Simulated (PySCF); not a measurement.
Ligand exchange on a metal centre used in film growth or etching (W Cl-CH3). All species are isolated molecules in the gas phase. One relaxed conformer stands for each flexible species; it need not be the lowest.

The HOMO from two functionals at the same geometries (PBE-D3(BJ)/def2-SVP), both in PySCF: PBE-D3(BJ)/def2-TZVP and B3LYP-D3(BJ)/def2-TZVP. B3LYP has the VWN-RPA correlation part, as in Gaussian. 

```csv
species,PBE-D3(BJ)/def2-TZVP (eV)
1 of 6 Cl replaced by CH3 ([W(Cl)5(CH3)]),-7.08
3 of 6 Cl replaced by CH3 ([W(Cl)3(CH3)3]),-7.11
5 of 6 Cl replaced by CH3 ([W(Cl)(CH3)5]),-6.32
6 of 6 Cl replaced by CH3 ([W(CH3)6]),-5.86
```

Question: What does B3LYP-D3(BJ)/def2-TZVP give for each?

Answer: 
- 1 of 6 Cl replaced by CH3 ([W(Cl)5(CH3)]): -8.16
- 3 of 6 Cl replaced by CH3 ([W(Cl)3(CH3)3]): -8.18
- 5 of 6 Cl replaced by CH3 ([W(Cl)(CH3)5]): -7.33
- 6 of 6 Cl replaced by CH3 ([W(CH3)6]): -6.84
Over these rows, drawn at random from the members with no instability flagged (it was tested for open shells, ions and some series alone), PBE minus B3LYP-D3(BJ): mean +1.03 eV, from +0.98 eV to +1.08 eV.
